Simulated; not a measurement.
Bonds to the group Y in football cage [(HSn)11(YSn)O14(OH)6]2+, five-coordinate site. All species are isolated molecules in the gas phase. Each species was relaxed from one start; no search for lower structures was made at this level. In the def2 sets, heavy atoms carry core potentials. Strings in code marks are SMILES.

Computed with PBE-D3(BJ)/def2-SVP run with an electronic-structure code. All candidates: charge +2, multiplicity 1.

- HOMO: -11.87 eV
- LUMO: -8.19 eV
- vertical electron affinity (Delta-SCF): 6.74 eV

Problem. Which member has these values?
A) football cage [(HSn)11(cyclopentylSn)O14(OH)6]2+, five-coordinate site
B) football cage [(HSn)11(but-3-enylSn)O14(OH)6]2+, five-coordinate site
C) football cage [(HSn)11(ethylSn)O14(OH)6]2+, five-coordinate site
D) football cage [(HSn)11(phenylSn)O14(OH)6]2+, five-coordinate site

Solution. C, football cage [(HSn)11(ethylSn)O14(OH)6]2+, five-coordinate site. The others give football cage [(HSn)11(but-3-enylSn)O14(OH)6]2+, five-coordinate site: -10.31 eV, -8.16 eV, 6.72 eV; football cage [(HSn)11(cyclopentylSn)O14(OH)6]2+, five-coordinate site: -11.64 eV, -8.12 eV, 6.69 eV; football cage [(HSn)11(phenylSn)O14(OH)6]2+, five-coordinate site: -10.81 eV, -8.13 eV, 6.70 eV
